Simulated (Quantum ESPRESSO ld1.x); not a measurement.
Values are calculated unless marked as measured or tabulated.
At47+, configuration [Ar] 3d10 4s1 4p6 4d2 5d1 (not the ground configuration). Level of theory: Dirac Kohn-Sham, PW91, spin-unpolarised, spherical densities, point nucleus; open shells are shared between the two j in proportion to 2j + 1 (ld1.x of Quantum ESPRESSO 7.5).

Normalised radial functions P(r) = r R(r) (large component), r in bohr:

```
   r/bohr * 4f7/2, o 5p3/2 (the largest magnitude, 1.94, reaches the edge; | marks zero, & curves that meet)
 0.002264                             &
 0.002972                             &
 0.003869                             *o
 0.005079                             *o
 0.006667                             *o
 0.008681                             * o
  0.01139                             *  o
  0.01484                             *    o
  0.01947                             *     o
  0.02556                             *       o
  0.03328                             *       o
  0.04369                             |*     o
  0.05735                             | * o
  0.07467                          o  |   *
  0.09801                    o        |      *
   0.1276                  o          |           *
   0.1675                         o   |                  *
   0.2199                             |       o                *
   0.2863                             |              o           *
   0.3758                             |    o                *
   0.4894              o              |            *
   0.6423      o                      |    *
   0.8431                o            |*
    1.098                          o  *
    1.441                             &
    1.891                             &
    2.463                             &
```

4f7/2 (empty): eigenvalue -2215.9 eV, 0 radial nodes, <r> = 0.314 bohr, 90 % of the charge inside 0.462 bohr. 5p3/2 (empty): eigenvalue -1583.0 eV, 3 radial nodes at r = 0.0675, 0.185, 0.400 bohr, <r> = 0.597 bohr, 90 % of the charge inside 0.831 bohr.

Run time: the run behind this took 1.4 s (wall time) on one thread (processor not recorded).
